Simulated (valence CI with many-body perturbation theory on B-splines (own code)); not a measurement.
# Sensitivity of CI+MBPT for Og⁷⁷⁺

Computed by valence CI with perturbative core correlation (CI+MBPT): five valence electrons over a frozen Dirac-Fock core [Kr], radial functions for each j: 6 s, 6 p, 5 d, 5 f, 1 g, with the one-electron correlation potential Σ1 (screened to all orders), the two-electron term Σ2, the three-electron term Σ3, Breit, model QED; selected single and double excitations, second order for the rest, scaled by the run's own slope (own B-spline code, finite nucleus).

The last digits are not significant, and no measured levels were compared; by estimate large intervals hold to a few tenths of a per cent, small ones and those within an open d or f shell to about a per cent. The list stops below the first excitations out of the core. Only levels of the ground parity were solved; by the run's estimate the other parity begins above the list, which can be wrong where configurations are misplaced. The start configuration was taken from a lighter ion of the sequence.

The reference run has the lowest level (4d3/2^4 4d5/2) J=5/2 and an ionisation energy of 6181.66 eV. Its largest variational space holds 9995 state functions.

Levels are named by their leading jj configuration (3d3/2^4 stands for four electrons in 3d with j = 3/2), which in mixed levels can hold well under half, so a name can repeat and another be missing. Letters in brackets count levels of one name in rising energy.

Changed runs:
A. size limit of the variational space 10000 → 3000
B. size limit of the variational space 10000 → 6000
C. shift of the energy in Σ1 (hartree) 0 → 74.711; cutoff of virtual states (hartree) 27848 → 374000
D. correlating orbitals by l 3 3 3 3 1 → 2 2 1 1 0; natural orbitals for correlation on → off (bad on purpose)

Excitation energies of the reference run in cm⁻¹, and shifts in cm⁻¹:

```tsv
Level	Reference	A	B	C	D
(4d3/2^3 4d5/2^2) J=5/2 [a]	1559680	+18	-3.6	+4035	-967
(4d3/2^3 4d5/2^2) J=7/2 [a]	1625130	+20	-5.5	+4034	-219
(4d3/2^3 4d5/2^2) J=11/2	1636340	+13	+5.8	+4032	-481
(4d3/2^3 4d5/2^2) J=3/2 [a]	1638360	+70	+14	+4033	-97
(4d3/2^3 4d5/2^2) J=9/2	1670710	+60	+12	+4035	+222
(4d3/2^3 4d5/2^2) J=5/2 [b]	1696670	-4.2	-11	+4036	+806
(4d3/2^3 4d5/2^2) J=7/2 [b]	1719090	+8.4	-7.2	+4037	+782
(4d3/2^3 4d5/2^2) J=1/2	1731640	+85	+19	+4053	+1212
(4d3/2^3 4d5/2^2) J=3/2 [b]	1840940	+65	+12	+4050	+2145
Ionisation energy (eV)	6181.66	+0.012	+0.0024	-0.0053	-0.36
```

Cost: 5 timed runs behind this took 29 to 43 s of wall time each (median 38 s), on one thread of Arm Neoverse V2. The hosts were shared with other jobs, which can slow a run.
